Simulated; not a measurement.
Two isomers of CH3F3GeO: A = `FC(F)(F)[O][GeH3]`, B = `C[O][Ge]([F])([F])[F]`.

Computed with an electronic-structure code on PBE0-D4/def2-TZVP structures; ΔE is electronic, products minus reactants. CCSD(T)/CBS is the MP2 limit (def2-TZVPP, def2-QZVPP) plus CCSD(T) − MP2 in def2-TZVPP, frozen cores. Functionals use def2-TZVPP. B3LYP here is the variant with VWN-RPA as its local correlation; programs differ in this. For Ge outer-core shells are correlated without core-valence functions, which leaves a few kJ/mol of doubt a bond. Scalar relativity is left out up to krypton. One conformer a species, not always the lowest.

Task: Which is lower in electronic energy at CCSD(T)/CBS, and by how much? (Estimate.)

Result: the program gave: B, by 69.4 kcal/mol.

Task: Give E(B) − E(A) in kcal/mol with PBE-D4, ωB97M-V, CCSD(T)/def2-SVP, B3LYP-D4, MP2/def2-TZVPP, PBE0-D4, LDA (SPW92). (Estimate.)

Result: The calculation gave: PBE-D4 -61.2, ωB97M-V -63.3, CCSD(T)/def2-SVP -56.6, B3LYP-D4 -65.8, MP2/def2-TZVPP -73.7, PBE0-D4 -61.3, LDA (SPW92) -51.0. None reverses the order clearly.

Largest T1 diagnostic: 0.012.

Leaving LDA and LC-ωPBE aside and taking each functional with its dispersion term where it has one, the values, not all of them listed here, spread over 8.1 kcal/mol, from B2PLYP to PBE-D4. LDA lies +10.2 kcal/mol from PBE without D4. At CCSD(T), def2-SVP lies +12.9 kcal/mol from the extrapolated value and def2-TZVPP +0.8 kcal/mol.

Wall times of runs on species here (9 atoms): LC-wPBE/def2-TZVPP single point (2 runs), 2.8 to 9.5 s each on 2 to 4 threads; CCSD(T)/def2-TZVPP single point (2 runs), 71 s to 6.7 min each on 2 to 4 threads, plus one NVIDIA H100 GPU for one of the runs. The processor was Arm Neoverse V1 (where recorded). Some hosts and some GPUs were shared, and the program was a development build.
